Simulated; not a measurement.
Computed with an electronic-structure code on PBE0-D4/def2-TZVP structures; ΔE is electronic, products minus reactants. CBS: MP2 limit from def2 TZ/QZ plus the TZ coupled-cluster correction, frozen cores. This one scheme is used for every species. DFT in def2-TZVPP. HSE06 is defined as in plane-wave codes. One conformer a species, not always the lowest.

Consider the cleavage of the Si–Si bond: `O[SiH2][SiH2]O[SiH3]` + CH₃SH → `CS[SiH2]O` + disiloxane.

`O[SiH2][SiH2]O[SiH3]`:

Z-matrix (Å, degrees):
```
Si
Si 1 2.355
O 1 1.655 2 111.1
H 1 1.493 2 109.4 3 123.0
H 1 1.485 2 110.7 3 -117.5
O 2 1.650 1 109.6 3 -52.5
H 2 1.488 1 111.5 3 -171.6
H 2 1.490 1 111.0 3 67.8
H 3 0.959 1 116.9 2 63.1
Si 6 1.630 2 143.9 1 41.1
H 10 1.485 6 110.9 2 76.8
H 10 1.494 6 109.8 2 -42.8
H 10 1.481 6 109.0 2 -161.8
```

CH₃SH:

```xyz
6

C     0.434   -0.165   -0.160
S    -0.733    0.445    1.076
H     0.101   -1.106   -0.595
H     1.372   -0.339    0.368
H     0.609    0.573   -0.942
H    -1.783    0.593    0.253
```

`CS[SiH2]O`:

```xyz
10

C    -1.599   -0.428    0.428
S    -0.861    1.112   -0.195
Si    1.063    0.398   -0.724
O     1.940   -0.146    0.558
H    -1.032   -0.822    1.270
H    -1.657   -1.176   -0.363
H    -2.607   -0.184    0.761
H     1.704    1.556   -1.399
H     0.964   -0.783   -1.612
H     2.085    0.473    1.276
```

`[SiH3]O[SiH3]`:

Cartesian coordinates in Å:
```
Si -0.453 0.799 -1.272
O 0.310 -0.256 -0.285
Si 0.501 -0.838 1.229
H -1.919 0.550 -1.254
H 0.067 0.608 -2.648
H -0.194 2.194 -0.830
H 1.529 -1.905 1.190
H -0.782 -1.399 1.728
H 0.942 0.247 2.144
```

```csv
level,ΔE (eV)
PBE0-D4,-0.80
B2PLYP,-0.91
revPBE,-0.77
HSE06,-0.82
BHLYP,-0.91
RPA@PBE/def2-TZVPP,-0.84
HF/def2-TZVPP,-0.98
MP2/def2-QZVPP,-1.00
```

Question: What does CCSD(T)/CBS give? (An estimate is asked.)

Answer: The calculation gave: -0.89 eV. The listed levels differ from it by 0.09, -0.02, 0.12, 0.07, -0.02, 0.05, -0.09, -0.11 eV.

Largest T1 diagnostic among the species: 0.012.

Leaving LDA and LC-ωPBE aside and taking each functional with its dispersion term where it has one, the values, not all of them listed here, spread over 0.17 eV, from ωB97M-V to PBE-D4. From PBE to PBE0 (25 % exact exchange), in def2-TZVPP and without D4, ΔE moves by −0.05 eV.

CCSD(T)/CBS has its own doubt, a few kJ/mol and more with outer-core shells, so smaller differences from it don't rank the levels.

Wall-clock times of runs on species here (6 to 13 atoms): PBE-D4/def2-TZVPP single point (4 runs), 0.4 to 3.8 s each on 2 to 4 threads; PBE0-D4/def2-TZVPP single point (4 runs), 0.35 to 4.9 s each on 2 to 4 threads; wB97M-V/def2-TZVPP single point (4 runs), 1.1 to 17 s each on 2 to 4 threads; CCSD(T)/def2-QZVPP single point, 14 s on 4 threads; PBE0-D4/def2-TZVP relaxation (4 runs), 2.7 s to 3.7 min each on 2 to 4 threads; PBE0-D4/def2-TZVP vibrational analysis (4 runs), 7.5 s to 4 min each on 2 to 4 threads. They ran on various Arm Neoverse and Intel Xeon processors. The hosts were shared with other jobs. The program was a development build.
